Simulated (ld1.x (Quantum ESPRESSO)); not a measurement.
**An all-electron radial function and its pseudo partner (lawrencium)**

Columns: radius, all-electron u(r) and pseudo u(r) of the 7p shell (level -5.69 eV) of lawrencium in the configuration [Rn] 5f14 6d1 7s1 7p0; PBE, scalar-relativistic, ultrasoft scheme, ld1.x (Quantum ESPRESSO) 7.5.

| r (bohr) | all-electron | pseudo |
| --- | --- | --- |
| 0.208 | 0.0918 | -0.0044 |
| 0.415 | -0.1072 | -0.0175 |
| 0.622 | -0.0779 | -0.0387 |
| 0.830 | 0.1083 | -0.0672 |
| 1.038 | 0.2197 | -0.1018 |
| 1.245 | 0.2308 | -0.1409 |
| 1.453 | 0.1754 | -0.1835 |
| 1.660 | 0.0863 | -0.2275 |
| 1.868 | -0.0152 | -0.2721 |
| 2.075 | -0.1152 | -0.3155 |
| 2.282 | -0.2075 | -0.3566 |
| 2.490 | -0.2889 | -0.3947 |
| 2.698 | -0.3577 | -0.4288 |
| 2.905 | -0.4135 | -0.4583 |
| 3.113 | -0.4574 | -0.4831 |
| 3.320 | -0.4898 | -0.5027 |
| 3.528 | -0.5120 | -0.5173 |
| 3.735 | -0.5250 | -0.5265 |
| 3.943 | -0.5302 | -0.5303 |
| 4.150 | -0.5286 | -0.5286 |
| 4.358 | -0.5216 | -0.5216 |
| 4.565 | -0.5101 | -0.5101 |
| 4.773 | -0.4950 | -0.4950 |
| 4.980 | -0.4773 | -0.4773 |
| 5.188 | -0.4574 | -0.4574 |
| 5.395 | -0.4360 | -0.4360 |

Problem. How many radial nodes do the two functions have?

Solution. The all-electron 7p function has n − l − 1 = 5 (the table is too coarse to show those close to the nucleus); the pseudo-wave has 0, since the states of the same l below it are removed with the core.

Problem. At about which radius was the pseudo-wave matched?

Solution. 4.15 bohr. The columns agree to 0.0005 from 3.94 bohr on; several derivatives are matched, so the curves merge somewhat inside the radius.

Problem. Where does each function peak?

Solution. Outermost all-electron maximum near 3.94 bohr, pseudo maximum near 3.94 bohr (to the table’s step).

Problem. Is the pseudo-wave norm-conserving?

Solution. No, it belongs to an ultrasoft set: the norm inside the radius is not constrained, and the difference is carried by the augmentation charge.

The run behind this took 1.1 s of wall time on one thread (processor not recorded).
